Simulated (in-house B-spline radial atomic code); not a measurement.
Spin-orbit splittings of orbital energies (j = l + 1/2 less j = l - 1/2) and ratios of mean radii (lower j over upper j) along the 28-electron series, configuration [Ar] 3d10. Computed with a B-spline radial code for spherical atoms: Dirac-Hartree-Fock, average of the configuration, finite nuclei.

For ions that NIST doesn't list, the configuration is carried over from the isoelectronic series.

| ion | Z | splitting of 2p (eV) | radius ratio of 2p | splitting of 3p (eV) | radius ratio of 3p | splitting of 3d (eV) | radius ratio of 3d |
| --- | --- | --- | --- | --- | --- | --- | --- |
| Ds82+ | 110 | 9856.24 | 0.71592 | 2500.78 | 0.82607 | 444.96 | 0.94635 |
| Rg83+ | 111 | ? | ? | ? | ? | ? | ? |
| Cn84+ | 112 | ? | ? | ? | ? | ? | ? |
| Fl86+ | 114 | 12100.9 | 0.68684 | 3088.3 | 0.80718 | 525.15 | 0.94205 |
| Mc87+ | 115 | 12740.5 | 0.67912 | 3255.76 | 0.80212 | 546.83 | 0.94095 |
| Lv88+ | 116 | 13415.2 | 0.67121 | 3432.36 | 0.79692 | 569.2 | 0.93983 |
| Ts89+ | 117 | 14128.1 | 0.6631 | 3618.91 | 0.79156 | 592.27 | 0.9387 |
| Og90+ | 118 | 14881.5 | 0.65478 | 3815.98 | 0.78605 | 616.05 | 0.93756 |

Question: Fill in the row of Rg83+.

Answer: splitting of 2p (eV): 10374.4; radius ratio of 2p: 0.7089; splitting of 3p (eV): 2636.36; radius ratio of 3p: 0.82153; splitting of 3d (eV): 464.05; radius ratio of 3d: 0.94529.

Question: Fill in the row of Cn84+.

Answer: splitting of 2p (eV): 10920; radius ratio of 2p: 0.70172; splitting of 3p (eV): 2779.14; radius ratio of 3p: 0.81688; splitting of 3d (eV): 483.77; radius ratio of 3d: 0.94422.

Question: With what power of Z does the column «splitting of 3d (eV)» change over this range?

Answer: A fit of the logarithm of its size against log Z from Z = 110 to 118 has slope 4.63. An unscreened hydrogenic electron would give 4 at low Z; screening makes the apparent power larger near the neutral end, and relativity raises it again at high Z.

Cost: 8 timed runs behind this needed 0.23 to 0.79 s of wall time each (median 0.62 s), on one thread (processor not recorded).
